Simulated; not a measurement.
All-electron atom: Mt in [Rn] 5f14 6d7 7s0.5 7p1.5 (fractional occupations, a model configuration). All-electron calculation, Dirac Kohn-Sham, LDA (Slater exchange, Perdew-Wang correlation), spin-unpolarised, spherical densities, point nucleus; open shells are shared between the two j in proportion to 2j + 1. Program: a radial shooting solver on a logarithmic mesh with Libxc functionals.

X-ray form factor f0, the Fourier transform of the density (f0(0) = 109):

sin(theta)/lambda (1/angstrom),f0 (electrons)
0.05,107.331
0.1,103.380
0.15,98.528
0.2,93.416
0.25,88.346
0.3,83.478
0.4,74.612
0.5,66.999
0.6,60.553
0.8,50.517
1,43.272
1.25,36.703
1.5,31.692
2,23.871

Time and hardware: the run behind this took 0.27 s (wall time) on one thread (processor not recorded).
